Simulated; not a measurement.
Job for Ga(H)(Cl)2(OH2) (Cl₂GaH₃O), SMILES O.[Cl][GaH][Cl] (of its parts, which are bonded in the computed structure), neutral, multiplicity 1, B3LYP-D3(BJ)/def2-SVP.

Input:
```yaml
crystal:
  periodic: [false, false, false]
  atoms:
    - {symbol: Ga, position_ang: [0.37825286, -0.19475784, -0.22612573]}
    - {symbol: H, position_ang: [1.63430665, -0.33133902, -1.09964677]}
    - {symbol: Cl, position_ang: [0.60683145, -0.08379442, 1.85585506]}
    - {symbol: Cl, position_ang: [-1.47510212, -0.77293068, -1.01809594]}
    - {symbol: O, position_ang: [0.18718083, 1.99349442, -0.62609941]}
    - {symbol: H, position_ang: [-0.54891409, 2.33219345, -1.14940504]}
    - {symbol: H, position_ang: [0.45192337, 2.65301013, 0.02584000]}
basis:
  gaussian:
    orbitals: def2-SVP
hamiltonian:
  xc: b3lyp
  dispersion: d3bj
relax: {f_tol: 0.002, max_steps: 200}
```

Program output:

```
WARN dft: RAYON_NUM_THREADS=1 ignored (pool sized by the plan → 1); use --threads N
Functional definition: B3LYP
integrals: 0.05 GiB planned
982 factors; integrals over basis functions are off by at most 3.2e-4 eV
mean field: 0.47 GiB planned
mean field evaluation 1: about -79504.5220 eV, gradient 5.0e1 eV
mean field evaluation 2: about -79500.1056 eV, gradient 7.2e1 eV
mean field evaluation 4: about -79508.5883 eV, gradient 1.9e0 eV
mean field evaluation 8: about -79508.5955 eV, gradient 2.3e-2 eV
mean field -79508.59549406 eV, -2921.8869915451 hartree, gradient 2.8e-5 eV, S^2 0.000000; 0 other end points of the search recorded, 0 dependent functions left out
the calculation of the forces begins
reference -79508.59573392 eV, -2921.8870003596 hartree; 38, 38 occupied and 59, 59 virtual orbitals, 982 factors
relax step   1: F+E_penalty+E_count = -79508.88522266 eV  Δ(F+E_penalty+E_count) = +0.000e0 eV  max|allowed force component| = 1.420e0 eV/Å  Δτ_max = 0.0000 Å  (23 SCF iters, accepted)
these checks for a lower state are left out or cut short: starts, cluster_reference, orbital_swaps, neighbouring_geometries, increment
integrals: 0.05 GiB planned
982 factors; integrals over basis functions are off by at most 4.2e-4 eV
mean field: 0.47 GiB planned
mean field evaluation 16: about -79508.7949 eV, gradient 3.5e-1 eV
mean field -79508.79494220 eV, -2921.8943211291 hartree, gradient 7.5e-6 eV, S^2 0.000000; 0 other end points of the search recorded, 0 dependent functions left out
the calculation of the forces begins
reference -79508.79518447 eV, -2921.8943300324 hartree; 38, 38 occupied and 59, 59 virtual orbitals, 982 factors
relax step   2: F+E_penalty+E_count = -79509.08475556 eV  Δ(F+E_penalty+E_count) = -1.995e-1 eV  max|allowed force component| = 5.111e-1 eV/Å  Δτ_max = 0.1465 Å  (27 SCF iters, accepted)
these checks for a lower state are left out or cut short: starts, cluster_reference, orbital_swaps, neighbouring_geometries, increment
integrals: 0.05 GiB planned
982 factors; integrals over basis functions are off by at most 6.4e-4 eV
mean field: 0.47 GiB planned
mean field -79508.82191338 eV, -2921.8953123015 hartree, gradient 9.6e-6 eV, S^2 0.000000; 0 other end points of the search recorded, 0 dependent functions left out
the calculation of the forces begins
reference -79508.82215619 eV, -2921.8953212248 hartree; 38, 38 occupied and 59, 59 virtual orbitals, 982 factors
relax step   3: F+E_penalty+E_count = -79509.12256406 eV  Δ(F+E_penalty+E_count) = -3.781e-2 eV  max|allowed force component| = 1.128e0 eV/Å  Δτ_max = 0.1896 Å  (27 SCF iters, accepted)
these checks for a lower state are left out or cut short: starts, cluster_reference, orbital_swaps, neighbouring_geometries, increment
integrals: 0.05 GiB planned
982 factors; integrals over basis functions are off by at most 5.5e-4 eV
mean field: 0.47 GiB planned
mean field evaluation 32: about -79508.8618 eV, gradient 1.9e-5 eV
mean field -79508.86184206 eV, -2921.8967796535 hartree, gradient 2.6e-5 eV, S^2 0.000000; 0 other end points of the search recorded, 0 dependent functions left out
the calculation of the forces begins
reference -79508.86208359 eV, -2921.8967885294 hartree; 38, 38 occupied and 59, 59 virtual orbitals, 982 factors
relax step   4: F+E_penalty+E_count = -79509.16508973 eV  Δ(F+E_penalty+E_count) = -4.253e-2 eV  max|allowed force component| = 2.991e-1 eV/Å  Δτ_max = 0.0681 Å  (25 SCF iters, accepted)
these checks for a lower state are left out or cut short: starts, cluster_reference, orbital_swaps, neighbouring_geometries, increment
integrals: 0.05 GiB planned
982 factors; integrals over basis functions are off by at most 5.0e-4 eV
mean field: 0.47 GiB planned
mean field -79508.86295292 eV, -2921.8968204768 hartree, gradient 1.1e-5 eV, S^2 0.000000; 0 other end points of the search recorded, 0 dependent functions left out
the calculation of the forces begins
reference -79508.86319381 eV, -2921.8968293294 hartree; 38, 38 occupied and 59, 59 virtual orbitals, 982 factors
relax step   5: F+E_penalty+E_count = -79509.16786828 eV  Δ(F+E_penalty+E_count) = -2.779e-3 eV  max|allowed force component| = 6.712e-2 eV/Å  Δτ_max = 0.0287 Å  (26 SCF iters, accepted)
these checks for a lower state are left out or cut short: starts, cluster_reference, orbital_swaps, neighbouring_geometries, increment
integrals: 0.05 GiB planned
982 factors; integrals over basis functions are off by at most 4.8e-4 eV
mean field: 0.47 GiB planned
mean field -79508.86451763 eV, -2921.8968779788 hartree, gradient 2.5e-5 eV, S^2 0.000000; 0 other end points of the search recorded, 0 dependent functions left out
the calculation of the forces begins
reference -79508.86475878 eV, -2921.8968868409 hartree; 38, 38 occupied and 59, 59 virtual orbitals, 982 factors
relax step   6: F+E_penalty+E_count = -79509.16857411 eV  Δ(F+E_penalty+E_count) = -7.058e-4 eV  max|allowed force component| = 2.120e-2 eV/Å  Δτ_max = 0.0125 Å  (25 SCF iters, accepted)
these checks for a lower state are left out or cut short: starts, cluster_reference, orbital_swaps, neighbouring_geometries, increment
integrals: 0.05 GiB planned
982 factors; integrals over basis functions are off by at most 4.7e-4 eV
mean field: 0.47 GiB planned
mean field -79508.86454608 eV, -2921.8968790246 hartree, gradient 1.5e-5 eV, S^2 0.000000; 0 other end points of the search recorded, 0 dependent functions left out
the calculation of the forces begins
reference -79508.86478722 eV, -2921.8968878863 hartree; 38, 38 occupied and 59, 59 virtual orbitals, 982 factors
relax step   7: F+E_penalty+E_count = -79509.16862264 eV  Δ(F+E_penalty+E_count) = -4.853e-5 eV  max|allowed force component| = 1.943e-3 eV/Å  Δτ_max = 0.0035 Å  (21 SCF iters, accepted)
integrals: 0.05 GiB planned
982 factors; integrals over basis functions are off by at most 4.7e-4 eV
mean field: 0.47 GiB planned
mean field evaluation 64: about -79508.8645 eV, gradient 9.4e-2 eV
mean field -79508.86454608 eV, -2921.8968790246 hartree, gradient 1.5e-5 eV, S^2 0.000000; 1 other end points of the search recorded, 0 dependent functions left out
the calculation of the forces begins
reference -79508.86478722 eV, -2921.8968878863 hartree; 38, 38 occupied and 59, 59 virtual orbitals, 982 factors
Total energy: -79509.16886378 eV, -2921.9080624936 hartree
Atom 0 at     0.506106    -0.072553    -0.349259 Å, force    -0.001468    -0.001943     0.000077 eV/Å
Atom 1 at     1.747296    -0.548204    -1.146913 Å, force     0.000680     0.000180    -0.000013 eV/Å
Atom 2 at     0.601340     0.218122     1.824278 Å, force     0.001326     0.000770     0.000139 eV/Å
Atom 3 at    -1.526327    -0.486899    -1.067565 Å, force     0.000177     0.000148    -0.000892 eV/Å
Atom 4 at     0.275386     2.008541    -0.688062 Å, force    -0.001536    -0.001468     0.001907 eV/Å
Atom 5 at    -0.637716     2.087716    -1.019116 Å, force     0.000168     0.001127    -0.001462 eV/Å
Atom 6 at     0.268393     2.389154     0.208959 Å, force     0.000654     0.001185     0.000244 eV/Å
Dipole moment:     0.032483     0.686996    -0.190817 e Å
```

Self-consistency was reached.
